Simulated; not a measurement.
Reactions of GeH5O2P (`O[P](O)[GeH3]`).

Program: an electronic-structure code. Geometries: PBE0-D4/def2-TZVP. ΔE: electronic, gas phase. CBS: MP2 limit from def2 TZ/QZ plus the TZ coupled-cluster correction, frozen cores. This one scheme is used for every species. For Ge, Se outer-core shells are correlated without core-valence functions, which leaves a few kJ/mol of doubt a bond. Scalar relativity is left out up to krypton. Each species was taken in one conformer, which may not be the lowest.

Problem. Order these by ΔE at CCSD(T)/CBS, lowest first. (Best estimate.)
A. `O[P](O)[GeH3]` + `C=N` → `C=[N][GeH3]` + `OPO`
B. `O[P](O)[GeH3]` + NH₃ → `NP(O)O` + GeH₄
C. `O[P](O)[GeH3]` → `OPO` + `[GeH2]`
D. `O[P](O)[GeH3]` + `CC#CS` → `CC#C[S][GeH3]` + `OPO`
E. `O[P](O)[GeH3]` + `[GeH3][SeH]` → `[GeH3][Se][GeH3]` + `OPO`
F. `O[P](O)[GeH3]` + `CN[SiH2]O` → `C[N]([GeH3])[SiH2]O` + `OPO`
G. `O[P](O)[GeH3]` + H₂ → `OPO` + GeH₄

Solution. E (-14.6 kcal/mol), D (-11.2 kcal/mol), B (-7.0 kcal/mol), G (-4.0 kcal/mol), F (-1.8 kcal/mol), A (+1.3 kcal/mol), C (+41.2 kcal/mol).

Largest T1 diagnostic: 0.014, for `O[P](O)[GeH3]`.

Wall-clock times of runs on species here: PBE0-D4/def2-TZVP vibrational analysis (13 runs), 0.15 s to 2.8 min each. They ran on 2 to 4 threads of various AMD EPYC, Arm Neoverse and Intel Xeon processors (where recorded). Some shared hosts; development build.
